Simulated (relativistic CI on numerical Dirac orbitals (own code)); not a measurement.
**Es XXXII: sensitivity of the levels to the model**

Base calculation: Dirac-Coulomb-Breit CI, separate exchange-only KLI orbitals for each configuration, a model potential for QED, unscaled Slater integrals.

Configuration list (outside the closed core [Kr] 4d10 4f14): 5s²5p⁶, 5s²5p⁵5d, 5s5p⁶5d, 5s²5p⁵5f, 5s²5p⁵5g, 5s5p⁶5f, 5s²5p⁵6s, 5s5p⁶5g, 5s²5p⁵6p, 5p⁶5d², 5p⁵5d³, 5p⁵5d²5f, 5p⁵5d²5g, 5p⁵5d²6s. Double excitations out of closed p, d and f shells are left out; levels of such configurations are missing from the list, as are those of other unlisted configurations, and high levels can miss mixing partners. These lack a partner that the ground configuration has and come out too high: 5s²5p⁵6p.

Variants: (1) configuration mixing switched off; (2) Breit term removed. Shifts of the energy above 5s²5p⁶ ¹S0, in eV, for the lowest level and the first level of each name with at least 55 % of one term (blank where a level changes its place among those of its configuration and J or its character, or is not in the variant):

```
        Level     Base    Δ(1)    Δ(2)
   5s²5p⁶ ¹S0    0.000   0.000   0.000
5s²5p⁵5d ³P°0  118.633  -0.067  +0.264
5s²5p⁵5d ³P°1  122.255  -0.067  +0.297
5s²5p⁵5d ³F°3  124.105  +0.125  +0.298
5s²5p⁵5d ³F°4  140.430  +0.240  +0.618
5s²5p⁵5d ³D°3  146.117  -0.045  +0.598
5s²5p⁵5d ³F°2  232.194  +0.287  +1.432
 5s²5p⁵5f ³D1  294.550  +4.104  +0.823
 5s²5p⁵5f ³D2  298.742  +2.814  +0.888
 5s²5p⁵5f ³G4  302.103  +0.092  +0.898
 5s²5p⁵5f ³F3  303.648  +0.395  +0.901
 5s²5p⁵5f ³G5  304.868  +0.143  +1.050
 5s²5p⁵5f ¹F3  306.146  +1.070  +1.007
 5s²5p⁵5f ³F4  309.619  -0.018  +1.031
 5s²5p⁵5f ¹D2  312.283  +0.442  +0.976
  5s5p⁶5d ³D1  327.546  -4.070  +0.630
  5s5p⁶5d ³D2  328.244  -2.303  +0.644
5s²5p⁵6s ³P°2  334.764  -0.054  +0.415
5s²5p⁵6s ¹P°1  336.388  -0.069  +0.426
  5s5p⁶5d ³D3  343.251  -0.518  +0.936
  5s5p⁶5d ¹D2  348.221  -0.386  +0.905
 5s²5p⁵5f ³G3  411.595  +0.155  +2.031
```

At this charge energies of transitions that change n are usually good to better than 1 %, and those within a shell (Δn = 0) to a few per cent.

Ionisation energy from the two ground configurations alone: base 1055.2 eV; Breit term removed 1056.25 eV. The NIST ASD value (theoretical) is 1060 eV.

LS names give the leading component of a level, which can be under half, so a name can repeat, a term be missing and a line seem to break the LS rules.

Run times: 3 timed runs behind this took 1 to 1.4 s of wall time each, on one thread of Arm Neoverse V2. The hosts were shared, so the times are rough.
